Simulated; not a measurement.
Ar+, configuration [Ne] 3s1.5 3p5 4f0.5 (fractional occupations, a model configuration). Calculated with a radial shooting solver on a logarithmic mesh with Libxc functionals: scalar-relativistic Kohn-Sham, MS2 meta-GGA, spin-polarised, spherical densities, finite nucleus; open shells are filled with parallel spins first; meta-GGA in the generalised Kohn-Sham scheme; Fermi nuclear charge, rms radius 3.4274 fm.

Unscreened Slater integrals over Kohn-Sham orbitals (hartree). They are taken over the spin-up orbitals.

\begin{tabular}{lr}
integral & value \\ \hline
F0(4f,4f) & 0.084977 \\
F2(4f,4f) & 0.049145 \\
F4(4f,4f) & 0.033367 \\
F6(4f,4f) & 0.024897 \\
F0(4f,3p) & 0.10413 \\
F2(4f,3p) & 0.0043146 \\
G2(4f,3p) & 0.00019243 \\
G4(4f,3p) & 0.00012302 \\
F0(4f,3s) & 0.10414 \\
G3(4f,3s) & 7.6285e-05 \\
F0(4f,2p) & 0.10414 \\
F2(4f,2p) & 0.00029591 \\
G2(4f,2p) & 2.9511e-07 \\
G4(4f,2p) & 1.8736e-07 \\
F0(3p,3p) & 0.60647 \\
F2(3p,3p) & 0.30779 \\
F0(3p,3s) & 0.63609 \\
G1(3p,3s) & 0.42501 \\
F0(3p,2p) & 0.82299 \\
F2(3p,2p) & 0.14446 \\
G0(3p,2p) & 0.056827 \\
G2(3p,2p) & 0.057339 \\
F0(3s,3s) & 0.67048 \\
F0(3s,2p) & 0.88788 \\
G1(3s,2p) & 0.065916 \\
F0(2p,2p) & 2.4369 \\
F2(2p,2p) & 1.1353 \\
\end{tabular}

Derived for the open shells (J is the average intra-shell exchange parameter used in DFT+U). 3p: J = F2/5 = 0.06156 hartree. 4f: F4/F2 = 0.679, F6/F2 = 0.507, J = (286 F2 + 195 F4 + 250 F6)/6435 = 0.004163 hartree.

Cost: the run behind this took 0.14 s of wall time on one thread (processor not recorded).
